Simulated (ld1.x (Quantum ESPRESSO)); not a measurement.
# PBE PAW dataset for tin (Sn), fully relativistic all-electron reference.

* Element: Sn
* Generator: ld1.x (Quantum ESPRESSO) 7.5
* Type: PAW
* Functional: PBE
* Relativity: fully relativistic
* Frozen core: [Kr]
* Valence charge: 14
* Reference configuration: 4d10 5s2 5p0.5 (charge +1.5)
* Partial waves: 5s (bound): rcut 1.35, rcutus 1.70 bohr; 5s channel at 0.8 Ry: rcut 1.35, rcutus 1.70 bohr; 5p (bound): rcut 1.90, rcutus 2.30 bohr; 5p channel at 0.15 Ry: rcut 1.90, rcutus 2.30 bohr; 4d (bound): rcut 1.70, rcutus 1.80 bohr; 4d channel at -1.95 Ry: rcut 1.70, rcutus 1.80 bohr; 4f channel at 0.15 Ry: rcut 1.65, rcutus 2.25 bohr
* Local potential: all-electron potential smoothed inside 1.85 bohr (lloc = -1)
* Core correction: a·sin(br)/r model core, default radius (ld1.x builds one for every PAW set, though the input has nlcc=.false.)
* Augmentation charge: PSQ, inside the norm-conserving radii

Open shells are filled in proportion to 2j + 1 (rel_dist='average').

All-electron outer shells of the reference configuration (PBE, scalar-relativistic, ld1.x):

```
shell  level (eV)  outermost node (bohr)  outermost maximum (bohr)
   4p     -102.26                   0.41                      0.79
   4d      -38.35                   0.39                      0.88
   5s      -21.85                   0.98                      1.97
   5p      -13.92                   1.08                      2.37
```

Task: Is a potential produced?

Result: No. ld1.x (Quantum ESPRESSO) 7.5 stopped with "run_pseudo: Errors in PS-KS equation": the pseudo-atom solver did not find the valence states with the expected number of nodes, which is the usual sign of a ghost state. Before that it printed "Warning: n=1, l=0 expected 0 nodes, found 1".

Time and hardware: the calculation behind this lasted 1.4 s of wall time on one thread (processor not recorded).
